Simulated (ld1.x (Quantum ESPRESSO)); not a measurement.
# Building the PAW potential for mendelevium (Md) (PBE, fully relativistic).

```
Element                 : Md
Generator               : ld1.x (Quantum ESPRESSO) 7.5
Type                    : PAW
Functional              : PBE
Relativity              : fully relativistic
Frozen core             : [Xe] 4f14 5d10
Valence charge          : 23
Reference configuration : 5f13 6s2 6p6 6d1 7s1 7p0
Partial waves           : 6s (bound): rcut 1.95, rcutus 2.35 bohr; 7s (bound): rcut 1.95, rcutus 2.35 bohr; 6p (bound): rcut 2.10, rcutus 2.70 bohr; 7p (bound, empty): rcut 2.10, rcutus 2.70 bohr; 6d (bound): rcut 2.80, rcutus 3.40 bohr; 6d channel at 0.75 Ry: rcut 2.80, rcutus 3.40 bohr; 5f (bound): rcut 0.75, rcutus 0.90 bohr; 5f channel at 3.55 Ry: rcut 0.75, rcutus 0.90 bohr
Local potential         : all-electron potential smoothed inside 0.80 bohr (lloc = -1)
Core correction         : Bessel-smoothed model core, default radius (core density twice the valence density)
Augmentation charge     : PSQ, inside the norm-conserving radii
```

Open shells are filled in proportion to 2j + 1 (rel_dist='average').

Results:

```
Configuration tests                       : test run stopped at test 1 of 7 (negative rho)
Density cutoff estimated by the generator : 977 Ry
```

The ghost test of this file was not conclusive.

Generation and tests took about 3.1 s on one core of a shared server CPU.
